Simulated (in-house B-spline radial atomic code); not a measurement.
Ionisation energies with and without relativity, with size and susceptibility from the Dirac run. Dirac energy differences include first-order Breit, QED and recoil terms. NIST's values go from ground level to ground level; the uncertainty of those that are theory runs from under 0.1 % in few-electron ions to several per cent in heavy many-electron ones. Computed with a B-spline radial code for spherical atoms: non-relativistic Hartree-Fock and Dirac-Hartree-Fock, averages of the configuration (point nuclei without relativity, finite nuclei with it).

For ions that NIST doesn't list, the configuration is carried over from the isoelectronic series.

```
 ion      configuration  configuration after  ionisation non-relativistic (eV)  ionisation Dirac Breit and QED (eV)  tabulated value (eV)  tabulated kind  radius at density 0.001 (bohr)  diamagnetic susceptibility (10⁻⁶ cm³/mol)
 N2+       [He] 2s2 2p1             [He] 2s2                             47.17                                47.16               47.4453  semi-empirical                           2.674                                    -3.9315
Mn2+           [Ar] 3d5             [Ar] 3d4                             30.47                                30.26                33.668        measured                           3.015                                     -12.82
Ni2+           [Ar] 3d8             [Ar] 3d7                             34.78                                34.50                35.187        measured                           2.875                                    -12.151
Nb2+           [Kr] 4d3             [Kr] 4d2                                 ?                                    ?                     ?  semi-empirical                               ?                                          ?
Cd2+          [Kr] 4d10             [Kr] 4d9                             36.69                                36.10                37.468        measured                           3.186                                    -23.077
Es2+          [Rn] 5f11            [Rn] 5f10                                 ?                                    ?                     ?  semi-empirical                               ?                                          ?
Cn2+  [Rn] 5f14 6d9 7s1    [Rn] 5f14 6d7 7s2                                 -                                    -                     -               -                           3.771                                    -48.589
```

Q: Fill in the row of Nb2+.

A: ionisation non-relativistic (eV): 23.77; ionisation Dirac Breit and QED (eV): 23.41; tabulated value (eV): 25.04; radius at density 0.001 (bohr): 3.622; diamagnetic susceptibility (10⁻⁶ cm³/mol): -24.513.

Q: Fill in the row of Es2+.

A: ionisation non-relativistic (eV): 31.01; ionisation Dirac Breit and QED (eV): 22.60; tabulated value (eV): 22.7; radius at density 0.001 (bohr): 3.516; diamagnetic susceptibility (10⁻⁶ cm³/mol): -41.835.

Timing: 27 timed runs behind this needed 0.02 to 2.2 s of wall time each (median 0.36 s), on one thread (processor not recorded).
